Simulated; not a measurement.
Species: neutral copernicium. Configuration: [Rn] 5f14 6d8 7s2 6f2 (a chosen configuration; the ground configuration is not known).

Method: Dirac Kohn-Sham, LDA (Slater exchange, Perdew-Wang correlation), spin-unpolarised, spherical densities, point nucleus; open shells fill j = l - 1/2 first; computed with a radial shooting solver on a logarithmic mesh with Libxc functionals.

Energy parts (hartree):
total: -47499.6949
kinetic: 69554.4947
electron-nucleus: -133219.7029
Hartree: 16847.4826
exchange-correlation: -681.9693

Orbitals (lengths in bohr, moments of r in powers of bohr):
orbital  occ.  eigenvalue (hartree)       <r^4>
1s1/2       2             -7086.635   6.085e-08
2s1/2       2             -1440.690   7.308e-06
2p1/2       2             -1395.066   3.867e-06
2p3/2       4             -994.6519  0.00001174
3s1/2       2             -385.7854   0.0002653
3p1/2       2             -365.6867   0.0002164
3p3/2       4             -268.8417   0.0004815
3d3/2       4             -240.8034   0.0002894
3d5/2       6             -224.3677   0.0003537
4s1/2       2             -110.3310    0.005003
4p1/2       2             -100.9258    0.004868
4p3/2       4             -73.34454    0.009687
4d3/2       4             -59.73103    0.009167
4d5/2       6             -55.31082     0.01080
4f5/2       6             -37.42883    0.008836
4f7/2       8             -36.12895    0.009533
5s1/2       2             -28.94226     0.07251
5p1/2       2             -24.82747     0.08000
5p3/2       4             -16.90469      0.1587
5d3/2       4             -11.21129      0.2106
5d5/2       6             -10.10007      0.2508
5f5/2       6              -3.39793      0.5512
5f7/2       8              -3.16533      0.6096
6s1/2       2              -5.65828       1.269
6p1/2       2              -4.20048       1.716
6p3/2       4              -2.55308       4.046
6d3/2       4              -0.95440       12.70
6d5/2       4              -0.82027       16.74
6f5/2       2              -0.02208       24020
6f7/2       0              -0.02198       24280
7s1/2       2              -0.83537       42.87
7p1/2       0              -0.51274       87.12
7p3/2       0              -0.32626       233.9
7d3/2       0              -0.09362        2603
7d5/2       0              -0.08677        3225

The highest occupied level is 6f5/2 at -0.601 eV. The configuration is held as typed, so some empty levels lie below it. The density falls to 0.001 e/bohr^3 at r = 3.97 bohr. Summed over all electrons, <r^2> = 305.1 bohr^2, which gives a Langevin (diamagnetic) susceptibility term of -242 x 10^-6 cm^3/mol.

The calculation behind this took 0.24 s on one thread (processor not recorded).
